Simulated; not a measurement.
Name a neutral molecule of C, O, Si and H with HOMO–LUMO gap (B3LYP/def2-TZVPP) between 4.95 and 5.25 eV and LUMO energy (PBE/def2-TZVPP) between -2.40 and -2.10 eV (PBE0-D4/def2-TZVP geometry).

`C=C1C=C([SiH3])O1` (5.15 eV, -2.28 eV); `CC(=O)[SiH3]` (5.24 eV, -2.39 eV). Other molecules can fit too; these were computed, each in one conformer that needn't be the lowest.

B3LYP here is the variant with VWN-RPA as its local correlation; programs differ in this.

Wall time of a run on species here: PBE0-D4/def2-TZVP vibrational analysis, 74 s. It ran on 2 threads of Intel Xeon 6975P-C. Shared host; development build.
